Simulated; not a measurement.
Results of a calculation; reference values are marked as such.
Pr+, configuration [Xe] 4f3 6p1 (not the ground configuration). Level of theory: scalar-relativistic Kohn-Sham, r2SCAN, spin-polarised, spherical densities, finite nucleus; open shells are filled with parallel spins first (spin-orbit coupling, left out, can overturn this in heavy ions); meta-GGA in the generalised Kohn-Sham scheme; Fermi nuclear charge, rms radius 4.8919 fm (a radial shooting solver on a logarithmic mesh with Libxc functionals).

Local quantities along the radius. ELF = 1/(1 + alpha^2) is the electron localisation function; alpha = (tau - tau_W)/tau_unif compares the Pauli kinetic energy density with that of the uniform gas (summed over spins); 4 pi r^2 rho is in e/bohr; s = |grad rho|/(2 (3 pi^2)^(1/3) rho^(4/3)) is the reduced gradient. tau is taken from the large components.

r (bohr)	ELF	alpha	4 pi r^2 rho	s
0.001163	0.999	0.02404	3.822	0.7583
0.001365	0.999	0.02437	4.982	0.7062
0.001589	0.999	0.02489	6.383	0.6645
0.001865	0.999	0.02570	8.247	0.6281
0.002171	0.999	0.02678	10.46	0.5998
0.002548	0.999	0.02830	13.36	0.5761
0.002966	0.999	0.03021	16.73	0.5588
0.003481	0.999	0.03287	21.01	0.5457
0.004052	0.999	0.03620	25.83	0.5380
0.004755	0.998	0.04086	31.72	0.5346
0.005535	0.998	0.04682	38.06	0.5359
0.006496	0.997	0.05542	45.36	0.5422
0.007623	0.995	0.06754	53.04	0.5537
0.008874	0.993	0.08405	60.27	0.5698
0.01041	0.988	0.1097	67.27	0.5923
0.01212	0.979	0.1467	72.71	0.6190
0.01423	0.959	0.2076	76.51	0.6519
0.01656	0.917	0.3001	77.87	0.6849
0.01944	0.828	0.4561	76.85	0.7145
0.02263	0.681	0.6844	74.09	0.7249
0.02655	0.495	1.010	70.60	0.6953
0.03091	0.365	1.319	68.48	0.6109
0.03628	0.323	1.448	69.46	0.4746
0.04223	0.375	1.290	74.52	0.3524
0.04956	0.509	0.9813	83.70	0.2857
0.05816	0.654	0.7276	94.09	0.2906
0.06771	0.734	0.6014	101.1	0.3398
0.07945	0.740	0.5932	101.8	0.4138
0.0925	0.657	0.7225	95.24	0.4806
0.1085	0.483	1.035	84.36	0.5022
0.1264	0.348	1.369	76.43	0.4252
0.1483	0.358	1.339	76.00	0.2794
0.1726	0.510	0.9795	82.43	0.2142
0.2026	0.685	0.6776	88.59	0.2629
0.2358	0.755	0.5694	85.18	0.3778
0.2768	0.700	0.6542	69.37	0.5364
0.3248	0.445	1.117	48.68	0.6641
0.3781	0.215	1.912	35.30	0.5500
0.4437	0.279	1.608	32.96	0.2294
0.5166	0.577	0.8555	37.11	0.1765
0.6062	0.742	0.5901	38.74	0.3038
0.7057	0.724	0.6177	33.60	0.4634
0.8281	0.568	0.8722	24.11	0.6240
0.9641	0.358	1.339	16.15	0.6906
1.131	0.285	1.585	11.40	0.5863
1.317	0.421	1.173	9.427	0.4857
1.546	0.635	0.7588	7.927	0.5429
1.799	0.715	0.6308	6.059	0.7223
2.112	0.653	0.7285	3.837	1.022
2.478	0.400	1.224	2.005	1.456
2.885	0.110	2.844	0.9453	1.904
3.385	0.035	5.282	0.4586	1.799
3.941	0.075	3.502	0.3251	1.088
4.625	0.277	1.618	0.2890	0.9281
5.384	0.409	1.202	0.2408	1.315
6.318	0.381	1.275	0.1580	2.073
7.355	0.249	1.738	0.08035	3.323
8.632	0.095	3.082	0.02835	5.784
10.05	0.022	6.705	0.007499	10.59
11.79	0.003	19.80	0.001251	22.25
13.73	0.000	72.83	0.0001519	50.79

On this mesh the ELF has minima near r = 0.036, 0.13, 0.38, 1.1, 3.4 bohr, which separate the shells, and maxima near 0.079 (0.74), 0.24 (0.76), 0.61 (0.74), 1.8 (0.72), 5.4 (0.41).

The calculation behind this needed 0.23 s on one thread of Intel Xeon Platinum 8375C. The host was shared with other jobs.
